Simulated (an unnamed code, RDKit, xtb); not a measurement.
Species: C3H14Si3, net charge 0, singlet state. SMILES: C(C[SiH]([SiH3])[SiH3])C

Atoms: C1, C2, C3, Si4, Si5, Si6, H7, H8, H9, H10, H11, H12, H13, H14, H15, H16, H17, H18, H19, H20. Bonds: C1-C2, C1-H7, C1-H8, C1-H9, C2-C3, C2-H10, C2-H11, C3-Si4, C3-H12, C3-H13, Si4-Si5, Si4-Si6, Si4-H14, Si5-H15, Si5-H16, Si5-H17, Si6-H18, Si6-H19, Si6-H20.

Optimised bond lengths (Å) and angles (degrees) at several levels: GFN-FF with xtb; MMFF94 with RDKit; UFF with RDKit; GFN1-xTB with xtb; GFN2-xTB with xtb; B3LYP-D3(BJ)/def2-TZVP with the unnamed code.

| coordinate | GFN-FF | MMFF94 | UFF | GFN1-xTB | GFN2-xTB | B3LYP-D3(BJ)/def2-TZVP |
|---|---|---|---|---|---|---|
| C1-C2 | 1.522 | 1.522 | 1.526 | 1.526 | 1.525 | 1.527 |
| C1-H7 | 1.093 | 1.095 | 1.110 | 1.091 | 1.088 | 1.092 |
| C1-H9 | 1.092 | 1.095 | 1.111 | 1.091 | 1.088 | 1.093 |
| C2-C3 | 1.519 | 1.533 | 1.530 | 1.549 | 1.524 | 1.533 |
| C2-H10 | 1.099 | 1.097 | 1.112 | 1.096 | 1.093 | 1.094 |
| C3-Si4 | 1.877 | 1.873 | 1.874 | 1.936 | 1.916 | 1.894 |
| C3-H12 | 1.092 | 1.097 | 1.111 | 1.102 | 1.093 | 1.095 |
| Si4-Si5 | 2.335 | 2.299 | 2.231 | 2.335 | 2.322 | 2.345 |
| C2-C1-H7 | 112.1 | 110.2 | 109.6 | 110.2 | 110.8 | 111.4 |
| C2-C1-H8 | 111.2 | 111.0 | 110.3 | 110.3 | 110.5 | 111.0 |
